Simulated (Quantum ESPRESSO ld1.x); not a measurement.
The numbers below are computed, except where a source is named.
All-electron atom: No79+ in [Ar] 3d5. Level of theory: non-relativistic Kohn-Sham, LDA (Slater exchange, VWN5 correlation), spin-polarised, spherical densities, point nucleus; open shells are filled with parallel spins first; relativity is left out, which matters for an element this heavy (ld1.x of Quantum ESPRESSO 7.5).

Normalised radial functions P(r) = r R(r), r in bohr:

r	4s down	4p up	4d up
0.0008894	0.1785	0.0052	0.0000
0.001122	0.2197	0.0082	0.0001
0.001426	0.2705	0.0131	0.0001
0.001798	0.3277	0.0204	0.0003
0.002286	0.3951	0.0321	0.0006
0.002883	0.4663	0.0496	0.0011
0.003665	0.5422	0.0769	0.0023
0.004622	0.6108	0.1163	0.0044
0.005875	0.6649	0.1761	0.0087
0.007469	0.6838	0.2615	0.0169
0.00942	0.6464	0.3746	0.0318
0.01197	0.5236	0.5268	0.0600
0.0151	0.3018	0.7039	0.1082
0.0192	-0.0399	0.8983	0.1935
0.02421	-0.4477	1.0543	0.3274
0.03078	-0.8570	1.1058	0.5378
0.03881	-1.0864	0.9525	0.8179
0.04934	-0.9587	0.4971	1.1615
0.06223	-0.3714	-0.2224	1.4596
0.07911	0.5863	-1.0506	1.5579
0.09976	1.3867	-1.5193	1.2352
0.1268	1.4095	-1.1830	0.3371
0.1599	0.3383	0.0307	-0.9107
0.2033	-1.3341	1.5765	-2.0282
0.2564	-2.3277	2.3512	-2.3268
0.326	-2.0328	1.9450	-1.7232
0.4111	-1.0519	0.9865	-0.8344
0.5226	-0.2988	0.2797	-0.2339
0.659	-0.0461	0.0436	-0.0371
0.8378	-0.0029	0.0028	-0.0025

4s down (empty): eigenvalue -6013.5 eV, 3 radial nodes at r = 0.0187, 0.0687, 0.168 bohr, <r> = 0.270 bohr, 90 % of the charge inside 0.379 bohr. 4p up (empty): eigenvalue -5909.9 eV, 2 radial nodes at r = 0.0583, 0.159 bohr, <r> = 0.262 bohr, 90 % of the charge inside 0.372 bohr. 4d up (empty): eigenvalue -5723.3 eV, 1 radial node at r = 0.136 bohr, <r> = 0.246 bohr, 90 % of the charge inside 0.355 bohr.

Timing: the run behind this took 0.63 s on one thread (processor not recorded).
